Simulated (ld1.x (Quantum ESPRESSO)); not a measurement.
LDA (PZ) PAW dataset for nobelium (No), scalar-relativistic all-electron reference.

| Item | Value |
| --- | --- |
| Element | No |
| Generator | ld1.x (Quantum ESPRESSO) 7.5 |
| Type | PAW |
| Functional | LDA (PZ) |
| Relativity | scalar-relativistic |
| Frozen core | [Xe] 4f14 5d10 6s2 |
| Valence charge | 22 |
| Reference configuration | 5f14 6p6 6d0 7s1 7p1 |
| Partial waves | 7s (bound): rcut 2.75, rcutus 3.15 bohr; 7s channel at 3.75 Ry: rcut 2.75, rcutus 3.15 bohr; 6p (bound): rcut 2.20, rcutus 2.65 bohr; 7p (bound): rcut 2.20, rcutus 2.65 bohr; 6d (bound, empty): rcut 1.85, rcutus 2.40 bohr; 6d channel at 3.1 Ry: rcut 1.85, rcutus 2.40 bohr; 5f (bound): rcut 0.75, rcutus 1.00 bohr; 5f channel at 4.4 Ry: rcut 0.75, rcutus 1.00 bohr |
| Local potential | all-electron potential smoothed inside 2.95 bohr (lloc = -1) |
| Core correction | a·sin(br)/r model core, default radius (ld1.x builds one for every PAW set, though the input has nlcc=.false.) |
| Augmentation charge | GAUSS, radius 0.70 bohr |

All-electron outer shells of the reference configuration (LDA (PZ), scalar-relativistic, ld1.x):

| shell | level (eV) | outermost node (bohr) | outermost maximum (bohr) |
| --- | --- | --- | --- |
| 5d | -148.59 | 0.36 | 0.65 |
| 6s | -66.44 | 0.64 | 1.09 |
| 6p | -27.96 | 0.73 | 1.35 |
| 5f | -8.03 | 0.36 | 0.79 |
| 7s | -5.65 | 1.44 | 2.97 |
| 6d | -1.77 | 0.88 | 2.28 |
| 7p | -1.73 | 1.93 | 4.71 |

(1) Estimate the cutoffs (Ry, on a coarse ladder) from which the occupation-weighted sum of valence levels, in a spherical-Bessel basis at the reference potential, stays within 10 and 1 mRy of its value at 400 Ry.

(2) What does a ghost test show?

(3) Is the overlap operator S = 1 + Σ q|β⟩⟨β| positive definite (Bessel basis up to 400 Ry)?

(4) Which valence shell sets the plane-wave cutoff?

Results:

(1) 230 Ry and over 300 Ry.

(2) No extra level below or beside the all-electron valence levels (s, p, d, f tested). The logarithmic derivative shows an extra or strongly shifted pseudo pole above the reference energy (s near 1.13 Ry).

(3) Yes: its lowest eigenvalue is 0.09 (p channel).

(4) 5f: its level needs 200 Ry to come within 1 mRy, against 18 Ry for 7p.

Its largest configuration-test error is +21 meV (5f14 6p6 6d0 7s0 7p0). Test run stopped at test 5 of 9 (negative rho).

The run behind this took 2.5 s of wall time on one thread (processor not recorded).
